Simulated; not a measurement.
Reaction (ligand exchange at a Zn–S bond): `[SiH3][O][Zn][SH]` + `CNC` → `C[N](C)[Zn][O][SiH3]` + H₂S

Program: an electronic-structure code. Geometries: PBE0-D4/def2-TZVP. ΔE: electronic, gas phase. CCSD(T)/CBS is the MP2 limit (def2-TZVPP, def2-QZVPP) plus CCSD(T) − MP2 in def2-TZVPP, frozen cores. This one scheme is used for every species. Scalar relativity is left out up to krypton. Each species was taken in one conformer, which may not be the lowest.

`[SiH3][O][Zn][SH]`:

```xyz
8

Si   -0.226   -0.179    1.727
O     0.009    0.631    0.341
Zn    0.425    0.485   -1.365
S     0.962    0.403   -3.440
H    -1.544   -0.876    1.728
H     0.829   -1.212    1.947
H    -0.196    0.772    2.870
H    -0.259   -0.024   -3.809
```

`CNC`:

Z-matrix (Å, degrees):
```
C
N 1 1.445
H 1 1.094 2 109.4
H 1 1.092 2 110.0 3 117.9
H 1 1.104 2 114.0 3 -120.2
C 2 1.445 1 112.8 3 65.3
H 2 1.011 1 109.8 3 -171.9
H 6 1.104 2 114.0 1 54.9
H 6 1.094 2 109.4 1 -65.3
H 6 1.092 2 110.0 1 176.8
```

`C[N](C)[Zn][O][SiH3]`:

```xyz
15

C     0.371   -1.870    1.437
N     0.277   -0.460    1.168
C    -0.108    0.300    2.327
Zn    0.349    0.236   -0.486
O     0.542    0.927   -2.096
Si   -0.296    1.412   -3.395
H     0.682   -2.428    0.551
H     1.111   -2.076    2.227
H    -0.587   -2.297    1.776
H    -1.094   -0.002    2.718
H     0.615    0.169    3.147
H    -0.158    1.369    2.108
H    -1.591    0.680   -3.531
H     0.501    1.171   -4.629
H    -0.612    2.868   -3.321
```

H₂S:

```xyz
3

S    -0.615    0.067    0.032
H     0.242   -0.171   -0.971
H     0.373    0.104    0.939
```

```tsv
species	CCSD(T)/def2-SVP energy (Eh)
`[SiH3][O][Zn][SH]`	-2541.78338
`CNC`	-134.66802
`C[N](C)[Zn][O][SiH3]`	-2277.68587
H₂S	-398.73539
```

Question: Work out ΔE.

Answer: ΔE = (-2277.68587) + (-398.73539) − (-2541.78338) − (-134.66802) = 0.03014 Eh = +79.1 kJ/mol. CCSD(T)/CBS gives +93.5 kJ/mol.

Largest T1 diagnostic among the species: 0.015.

In def2-TZVPP, CCSD(T) changes the Hartree–Fock value by −26.9 kJ/mol (the triples alone add −2.9 kJ/mol) and MP2 by −28.8 kJ/mol. The D4 term adds −5.2 kJ/mol with B3LYP and −3.0 kJ/mol with PBE0; it sums over pairs of atoms, weighted by their polarisabilities, and B3LYP, whose exchange is more repulsive, gets the larger term. From r2SCAN to r2SCAN0 (25 % exact exchange), in def2-TZVPP and without D4, ΔE moves by +6.1 kJ/mol.

B3LYP here is the variant with VWN-RPA as its local correlation; programs differ in this.

Wall times of runs on species here (3 to 15 atoms): CCSD(T)/def2-SVP single point (2 runs), 0.15 to 1.4 s each on 2 threads; PBE0-D4/def2-TZVPP single point (4 runs), 0.25 to 3.1 s each on 2 to 4 threads, plus one NVIDIA H100 GPU for one of the runs; CCSD(T)/def2-QZVPP single point, 8 s on 2 threads; CCSD(T)/def2-TZVPP single point (2 runs), 0.3 to 26 s each on 2 threads; PBE0-D4/def2-TZVP relaxation (4 runs), 0.6 s to 1.7 min each on 2 to 4 threads, plus one NVIDIA H100 GPU for one of the runs; PBE0-D4/def2-TZVP vibrational analysis (4 runs), 2.9 s to 2.9 min each on 2 to 4 threads, plus one NVIDIA H100 GPU for one of the runs. They ran on AMD EPYC 7R13 or Intel Xeon 6975P-C (where recorded). Some hosts and some GPUs were shared, so the times are rough. The program was a development build.
